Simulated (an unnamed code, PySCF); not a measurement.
C4H10B, SMILES CC[B]CC (connectivity only; charge and spin as stated), charge +1, multiplicity 1. Atoms are numbered in the order given.

```xyz
15

C     -0.3359     2.5539     0.0110
C      0.6251     1.3430     0.0067
B      0.0000     0.0000     0.0063
C     -0.6251    -1.3430     0.0067
C      0.3359    -2.5539     0.0110
H     -0.9733     2.5585     0.9051
H      0.2602     3.4754     0.0125
H     -0.9756     2.5628    -0.8813
H      1.3000     1.3583    -0.8768
H      1.3038     1.3551     0.8875
H     -1.3000    -1.3583    -0.8768
H     -1.3038    -1.3551     0.8875
H     -0.2602    -3.4754     0.0125
H      0.9733    -2.5585     0.9051
H      0.9756    -2.5628    -0.8813
```
Charge +1, spin multiplicity 1.

Coordinates come from a PBE0-D3(BJ)/def2-SVP optimisation. The multiplicity is an assumed one; no other spin state was optimised. The isomer is the one that the SMILES or the coordinates give; other isomers of the formula were not compared. The values are those of a single conformer.

Two levels are set side by side: PBE-D3(BJ)/def2-SVP (unnamed code) and PBE0-D3(BJ)/def2-SVP (unnamed code). Each level has its own optimised geometry; the coordinates shown are those of the second. Frequencies come from the Hessian of PySCF at each geometry. Differences are taken from unrounded values.

| quantity | PBE0-D3(BJ) |
|---|---|
| mean bond length (Å) | 1.221 |
| bond C1–C2 (Å) | 1.546 |
| bond C2–B3 (Å) | 1.481 |
| bond B3–C4 (Å) | 1.481 |
| bond C4–C5 (Å) | 1.546 |
| bond C1–H6 (Å) | 1.098 |
| bond C1–H7 (Å) | 1.098 |
| bond C1–H8 (Å) | 1.098 |
| bond C2–H9 (Å) | 1.112 |
| bond C2–H10 (Å) | 1.112 |
| bond C4–H11 (Å) | 1.112 |
| bond C4–H12 (Å) | 1.112 |
| bond C5–H13 (Å) | 1.098 |
| bond C5–H14 (Å) | 1.098 |
| bond C5–H15 (Å) | 1.098 |
| highest harmonic wavenumber (cm⁻¹) | 3200 |
| mean harmonic wavenumber (cm⁻¹) | 1488 |
| zero-point energy (kcal/mol) | 82.96 |

Q: What does PBE-D3(BJ) give, and how far is it from PBE0-D3(BJ)? (Estimate from the structure and the level; the computed values follow.)

A: 
```tsv
quantity	PBE-D3(BJ)	PBE-D3(BJ) minus PBE0-D3(BJ)
mean bond length (Å)	1.229	0.008
bond C1–C2 (Å)	1.558	0.012
bond C2–B3 (Å)	1.484	0.003
bond B3–C4 (Å)	1.484	0.003
bond C4–C5 (Å)	1.558	0.012
bond C1–H6 (Å)	1.106	0.008
bond C1–H7 (Å)	1.106	0.008
bond C1–H8 (Å)	1.106	0.008
bond C2–H9 (Å)	1.121	0.009
bond C2–H10 (Å)	1.121	0.009
bond C4–H11 (Å)	1.121	0.009
bond C4–H12 (Å)	1.121	0.009
bond C5–H13 (Å)	1.106	0.008
bond C5–H14 (Å)	1.106	0.008
bond C5–H15 (Å)	1.106	0.008
highest harmonic wavenumber (cm⁻¹)	3112	-89
mean harmonic wavenumber (cm⁻¹)	1441	-47
zero-point energy (kcal/mol)	80.35	-2.60
```

GGA bonds tend to be longer and softer than those of functionals with exact exchange. Differences between two approximate levels are no errors against the true value.
